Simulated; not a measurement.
Reactions of `CN[SiH](N)S`.

Computed with an electronic-structure code on PBE0-D4/def2-TZVP structures; ΔE is electronic, products minus reactants. CCSD(T)/CBS is the MP2 limit (def2-TZVPP, def2-QZVPP) plus CCSD(T) − MP2 in def2-TZVPP, frozen cores. This one scheme is used for every species. DFT in def2-TZVPP. For Ga, Se outer-core shells are correlated without core-valence functions, which leaves a few kJ/mol of doubt a bond. Scalar relativity is left out up to krypton. Each species was taken in one conformer, which may not be the lowest. Close contacts that the SMILES don't draw, and that count in the energies: Ga···S 2.70 Å in `N[SiH](S)[GaH2]`.

```tsv
reaction	ωB97M-V (kJ/mol)	ωB97X-V (kJ/mol)	PBE-D4 (kJ/mol)	CCSD/CBS(def2) (kJ/mol)
`CN[SiH](N)S` + `[CH3][Al]([F])[SH]` → `C[S][Al]([CH3])[F]` + `N[SiH](N)S`	-16	-15	-18	-17
`CN[SiH](N)S` + `[SiH3][AlH][Cl]` → `N[SiH]([SiH3])S` + `C[NH][AlH][Cl]`	-18	-18	-20	-17
`CN[SiH](N)S` + `C[B](N)[GaH2]` → `N[SiH](S)[GaH2]` + `CNB(C)N`	-55	-53	-71	-50
`CN[SiH](N)S` + `N[Si](O)(F)Cl` → `N[SiH](N)S` + `CN[Si](O)(F)Cl`	0	0	0	0
`CN[SiH](N)S` + `CCl` → `N[SiH](S)CCl` + CH₃NH₂	66	67	61	69
`CN[SiH](N)S` + `[SiH3]C1=C[Se][SiH2]1` → `CN[SiH](N)[SiH3]` + `SC1=C[Se][SiH2]1`	139	131	116	139
```

Q: Give the CCSD(T)/CBS values in the same order. (Estimate.)

A: Computed: -18, -18, -54, 1, 67, 137 kJ/mol.

Largest T1 diagnostic: 0.013, for `N[SiH](S)[GaH2]`.

Wall times of runs on species here: CCSD(T)/def2-TZVPP single point (18 runs), 3 s to 9.2 min each. They ran on 2 to 4 threads of various AMD EPYC, Arm Neoverse and Intel Xeon processors (where recorded), plus one NVIDIA H100 GPU for 2 of the runs. Some shared hosts and GPUs; development build.
